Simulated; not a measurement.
Reactions of CH₅ClGeSi (`Cl[SiH]1[CH2][GeH2]1`).

Computed with an electronic-structure code on PBE0-D4/def2-TZVP structures; ΔE is electronic, products minus reactants. CBS: MP2 limit from def2 TZ/QZ plus the TZ coupled-cluster correction, frozen cores. This one scheme is used for every species, atoms too. Functionals use def2-TZVPP. B3LYP here is the variant with VWN-RPA as its local correlation; programs differ in this. No spin–orbit coupling; open shells (•) take unrestricted orbitals. Spin–orbit coupling would lower the free atoms: a little for C, Cl, Si; clearly for Ge. Bonds to Ge are less sure, by a few kJ/mol each and by 10 to 20 or more in all where they break to atoms, as the def2 sets lack core-valence functions. Scalar relativity is left out up to krypton. One conformer a species, not always the lowest.

| reaction | MP2/CBS(def2) (eV) | PBE0-D4 (eV) | CCSD/CBS(def2) (eV) | B3LYP-D4 (eV) |
| --- | --- | --- | --- | --- |
| `Cl[SiH]1[CH2][GeH2]1` + `O[SiH2]N[SiH](O)F` → `[CH2]1[SiH2][GeH2]1` + `O[Si@H](F)N[Si@H](O)Cl` | -0.29 | -0.31 | -0.29 | -0.30 |
| `Cl[SiH]1[CH2][GeH2]1` + `CC(O)(O)F` → `C[SiH]1[CH2][GeH2]1` + `OC(O)(F)Cl` | 1.49 | 1.39 | 1.51 | 1.43 |
| `Cl[SiH]1[CH2][GeH2]1` + CH₄ → `C[SiH]1[CH2][GeH2]1` + HCl | 1.04 | 1.00 | 1.00 | 1.04 |
| `Cl[SiH]1[CH2][GeH2]1` → C• + Cl• + Ge• + 5 H• + Si• | 29.51 | 29.16 | 28.82 | 28.90 |
| `Cl[SiH]1[CH2][GeH2]1` + H₂S → `S[SiH]1[CH2][GeH2]1` + HCl | 0.34 | 0.31 | 0.36 | 0.36 |
| `Cl[SiH]1[CH2][GeH2]1` + SiH₄ → `[SiH3][SiH]1[CH2][GeH2]1` + HCl | 0.88 | 0.73 | 0.83 | 0.84 |
| `Cl[SiH]1[CH2][GeH2]1` + H–F → `F[SiH]1[CH2][GeH2]1` + HCl | -0.21 | -0.23 | -0.30 | -0.33 |
| `Cl[SiH]1[CH2][GeH2]1` + H₂ → `[CH2]1[SiH2][GeH2]1` + HCl | 0.86 | 0.74 | 0.71 | 0.76 |
| `Cl[SiH]1[CH2][GeH2]1` + `N[SiH2][SiH2][SiH3]` → `[SiH3][SiH]1[CH2][GeH2]1` + `N[SiH2][SiH2]Cl` | -0.11 | -0.06 | -0.09 | -0.07 |

Task: Give the CCSD(T)/CBS values in the same order. (Estimate.)

Result: the program gave: -0.30, 1.47, 0.99, 29.28, 0.34, 0.80, -0.27, 0.75, -0.09 eV.

Largest T1 diagnostic: 0.013, for `[SiH3][SiH]1[CH2][GeH2]1`.

Wall-clock times of runs on species here (2 to 13 atoms): PBE0-D4/def2-TZVP vibrational analysis (9 runs), 0.15 s to 3.3 min each on 2 to 4 threads; CCSD(T)/def2-TZVPP single point (18 runs), 0.1 s to 7.2 min each on 2 to 4 threads, plus one NVIDIA H100 GPU for 2 of the runs. They ran on various AMD EPYC, Arm Neoverse and Intel Xeon processors (where recorded). Some hosts and some GPUs were shared with other jobs. The program was a development build.
